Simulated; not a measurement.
# Worked example: the interaction energy

The pair of H2 (SMILES [H][H], atoms 1–2) and CF4 (SMILES FC(F)(F)F, atoms 3–7), both closed shells, in one local arrangement (a lower one may exist), relaxed at PBE0-D4/def2-TZVP:

```csv
atom,x (Å),y (Å),z (Å)
H1,0.3641,-0.1694,-2.5288
H2,-0.3469,-0.3948,-2.5048
F3,0.4447,-1.0953,0.7300
C4,-0.0034,0.1127,1.0063
F5,-0.0211,0.2862,2.3130
F6,0.7870,1.0118,0.4551
F7,-1.2245,0.2487,0.5292
```

Both fragments are computed in the basis of the whole pair.

Basis: def2-TZVPPD and def2-QZVPPD; cores frozen in the correlated methods.

Energies in eV:

| quantity | pair | first fragment | second fragment |
| --- | --- | --- | --- |
| Hartree–Fock, triple zeta (X = 3) | -11890.67040 | -30.82971 | -11859.84625 |
| Hartree–Fock, quadruple zeta (X = 4) | -11891.16493 | -30.84384 | -11860.32649 |
| MP2 correlation, X = 3 | -32.18014 | -0.86528 | -31.29897 |
| MP2 correlation, X = 4 | -34.97536 | -0.90143 | -34.05710 |
| CCSD(T) correlation, X = 3 | -33.42327 | -1.07576 | -32.32950 |

Question: Work out the interaction energy at the basis limit: extrapolate Hartree–Fock as E(X) = E∞ + A exp(−7.88 √X) and the MP2 correlation as E(X) = E∞ + B X^−2.97 (the exponents that Neese and Valeev fitted for def2-TZVPP and QZVPP, reused here for the diffuse sets), then add CCSD(T) − MP2 in triple zeta.

Answer: Each step is linear, so take the differences first (pair − first fragment − second fragment): Hartree–Fock 0.00556 (X = 3) and 0.00540 (X = 4); MP2 correlation -0.01589 and -0.01683; CCSD(T) correlation -0.01801.
Two points give E∞ = E(4) + w [E(4) − E(3)], with w = 1/(exp(7.88 (2 − √3)) − 1) = 0.1377 for Hartree–Fock and w = 1/((4/3)^2.97 − 1) = 0.7407 for the correlation.
Hartree–Fock: 0.00540 + 0.1377 × (-0.00016) = 0.0054 eV.
MP2 correlation: -0.01683 + 0.7407 × (-0.00094) = -0.0175 eV.
CCSD(T) − MP2: -0.01801 − (-0.01589) = -0.0021 eV.
Sum: 0.0054 + (-0.0175) + (-0.0021) = -0.0142 eV, or -0.33 kcal/mol. Plain CCSD(T) in triple zeta gives -0.0125 eV, so the larger basis shifts the result by -0.0017 eV.

T1 diagnostic: at most 0.012.

For scale, one of the runs: CCSD(T)/def2-TZVPPD, 231 basis functions, launched by `dft run in.yaml --threads 4 --pin off --events-out ev --progress --plain --max-ram 9574MiB`. The run took 45 s on 4 CPU threads of an AMD EPYC 9R45 (shared host), with 4.7 GiB of host memory at its peak.
